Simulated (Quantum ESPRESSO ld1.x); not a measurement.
Values are calculated unless marked as measured or tabulated.
The uranium ion U3+, configuration [Rn] 5f3.

Level of theory: scalar-relativistic Kohn-Sham, BLYP, spin-unpolarised, spherical densities, point nucleus (ld1.x of Quantum ESPRESSO 7.5).

Energy parts (eV):
| part | energy |
|---|---|
| total | -761346.8 |
| kinetic | 896689.9 |
| electron-nucleus | -1926427.5 |
| Hartree | 281247.7 |
| exchange-correlation | -12856.9 |

Orbitals (lengths in bohr, moments of r in powers of bohr; r(90%) holds 90 % of the orbital's charge):
| orbital | occ. | eigenvalue (eV) | r(90%) |
|---|---|---|---|
| 1s | 2 | -116143 | 0.0253 |
| 2s | 2 | -21734.2 | 0.0895 |
| 2p | 6 | -18047.5 | 0.0874 |
| 3s | 2 | -5504.06 | 0.217 |
| 3p | 6 | -4481.27 | 0.228 |
| 3d | 10 | -3597.22 | 0.214 |
| 4s | 2 | -1419.12 | 0.458 |
| 4p | 6 | -1085.24 | 0.498 |
| 4d | 10 | -750.284 | 0.530 |
| 4f | 14 | -395.200 | 0.550 |
| 5s | 2 | -332.765 | 0.941 |
| 5p | 6 | -229.607 | 1.07 |
| 5d | 10 | -121.374 | 1.29 |
| 5f | 3 | -25.5159 | 2.28 |
| 6s | 2 | -70.3013 | 2.08 |
| 6p | 6 | -45.3063 | 2.56 |

The highest occupied level is 5f at -25.516 eV. The density falls to 0.001 e/bohr^3 at r = 3.62 bohr.

The calculation behind this took 0.87 s of wall time on one thread of Intel Xeon at 2.6 GHz. The host was shared, so the time is rough.
